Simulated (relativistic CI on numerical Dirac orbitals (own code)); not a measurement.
The 76-electron sequence from Os to Pa¹⁵⁺

These numbers are calculated, not measured: Dirac-Coulomb-Breit CI, orbitals from a KLI potential per configuration, model QED, valence Slater integrals scaled by 0.9, P86 correlation energy added to each configuration (own radial code, finite nucleus).

CI space (outside the closed core [Kr] 4d10 4f14): 5s2.5p6.5d8, 5s2.5p6.5d7.6s, 5s2.5p6.5d7.5f, 5s2.5p5.5d9, 5s2.5p6.5d7.6p, 5s2.5p6.5d6.6s2, 5s.5p6.5d9. Double excitations out of closed p, d and f shells are left out; levels of such configurations are missing from the list, as are those of other unlisted configurations, and high levels can miss mixing partners.

Energies above each ion's lowest level, in eV. Levels are followed by their leading LS label, which can pass from one level to another where the coupling changes.

| Ion | 5s2.5p6.5d7.6s 5F_5 | 5s2.5p6.5d8 3F_4 | 5s2.5p6.5d8 3F_3 | 5s2.5p6.5d8 3P_1 | 5s2.5p6.5d8 3P_0 |
| --- | --- | --- | --- | --- | --- |
| Os | 0.083768 |  |  |  |  |
| Ir⁺ | 0 | 0.16785 | 0.92628 | 1.1262 | 1.3485 |
| Pt²⁺ | 3.0395 | 0 | 1.1063 | 2.1903 | 2.0365 |
| Au³⁺ | 6.8799 | 0 | 1.4191 | 2.8041 | 2.4729 |
| Hg⁴⁺ | 11.178 | 0 | 1.7564 | 3.3209 | 2.8066 |
| Tl⁵⁺ | 15.858 | 0 | 2.1219 | 3.8248 | 3.0985 |
| Pb⁶⁺ | 20.873 | 0 | 2.5178 | 4.3389 | 3.3664 |
| Bi⁷⁺ | 26.191 | 0 | 2.9456 | 4.8732 | 3.6177 |
| At⁹⁺ | 37.649 | 0 | 3.9033 | 6.0228 | 4.0849 |
| Rn¹⁰⁺ | 43.758 | 0 | 4.4362 | 6.6447 | 4.305 |
| Fr¹¹⁺ | 50.096 | 0 | 5.0071 | 7.3015 | 4.5177 |
| Ra¹²⁺ | 56.655 | 0 | 5.6176 | 7.9954 | 4.7242 |
| Ac¹³⁺ | 63.42 | 0 | 6.2693 | 8.7283 | 4.9252 |
| Th¹⁴⁺ | ? | ? | ? | ? | ? |
| Pa¹⁵⁺ | 77.534 | 0 | 7.7028 | 10.319 | 5.3133 |

Task: Fill in the row of Th¹⁴⁺.

Result: 5s2.5p6.5d7.6s 5F_5 70.387, 5s2.5p6.5d8 3F_4 0, 5s2.5p6.5d8 3F_3 6.9639, 5s2.5p6.5d8 3P_1 9.5024, 5s2.5p6.5d8 3P_0 5.1214 (eV).

In the calculation the lowest level changes from 5s2.5p6.5d6.6s2 5D_4 to 5s2.5p6.5d7.6s 5F_5 at Ir⁺; from 5s2.5p6.5d7.6s 5F_5 to 5s2.5p6.5d8 3F_4 at Pt²⁺.

Between Z = 88 and 91 the energy of 5s2.5p6.5d7.6s 5F_5 follows a local power law Z^9.4. For orientation: electrostatic splittings inside a shell grow about linearly with the screened charge, excitations that change n as its square, and fine structure as its fourth power; written in Z itself the exponents are larger, since the screened charge grows faster in proportion.

The members near neutrality are the least accurate: they can be off by several eV, miss lower levels of configurations outside the list, or start from a wrong lowest level.

Run times: 15 timed runs behind this took 0.67 to 1.3 s of wall time each (median 0.73 s), on one thread of Intel Xeon Platinum 8488C (Sapphire Rapids). The hosts were shared, so the times are rough.
